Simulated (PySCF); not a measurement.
PySCF input file for B(H)2(F)(OH2) (BFH4O), SMILES BF.O (of its parts, which are bonded in the computed structure), neutral, multiplicity 1, C-PCM-ωB97X/def2-SVP. Coordinates come from a r2SCAN-D4/def2-TZVP optimisation.

```python
import numpy as np
from pyscf import gto, scf, dft
from pyscf.solvent import pcm

mol = gto.M(
    atom='''
    B    -0.67120646    0.31887728   -0.00000000
    H    -1.27548823    0.26222011    1.04161628
    H    -1.27548823    0.26222011   -1.04161628
    F     0.42240409    1.15867954    0.00000000
    O     0.09433517   -1.24948761    0.00000000
    H     0.67534530   -1.27552080    0.77461601
    H     0.67534530   -1.27552080   -0.77461602
    ''',
    basis='def2-SVP',
    charge=0,
    spin=0,
    max_memory=1600,
    verbose=3,
)
mf = dft.RKS(mol, xc='wb97x').density_fit(auxbasis='def2-universal-jkfit')
mf.grids.level = 3
mf.conv_tol = 1e-9
mf.max_cycle = 100
mf.kernel()
res = {}
for name, eps in {'water': 78.355, 'methanol': 32.613, 'chlorobenzene': 5.6968}.items():
    s = mf.PCM()
    s.with_solvent.method, s.with_solvent.eps, s.with_solvent.lebedev_order = 'C-PCM', eps, 29
    s.kernel(mf.make_rdm1())
    res[name] = (s.e_tot, eps, s.dip_moment(), s.mo_energy, s.converged)
    print(f'{name}: electrostatic solvation free energy {(s.e_tot - mf.e_tot) * 627.509474:.3f} kcal/mol')
```

It prints:

```
converged SCF energy = -202.159570403214

WARN: PCM is an experimental feature. It is still in testing.
Features and APIs may be changed in the future.

converged SCF energy = -202.178523286821
Dipole moment(X, Y, Z, Debye):  3.07202, -3.84294, -0.00000
water: electrostatic solvation free energy -11.893 kcal/mol

WARN: PCM is an experimental feature. It is still in testing.
Features and APIs may be changed in the future.

converged SCF energy = -202.178140700377
Dipole moment(X, Y, Z, Debye):  3.06165, -3.83334, -0.00000
methanol: electrostatic solvation free energy -11.653 kcal/mol

WARN: PCM is an experimental feature. It is still in testing.
Features and APIs may be changed in the future.

converged SCF energy = -202.175102883961
Dipole moment(X, Y, Z, Debye):  2.98002, -3.75736, -0.00000
chlorobenzene: electrostatic solvation free energy -9.747 kcal/mol
```

The calculation finished and met its thresholds.
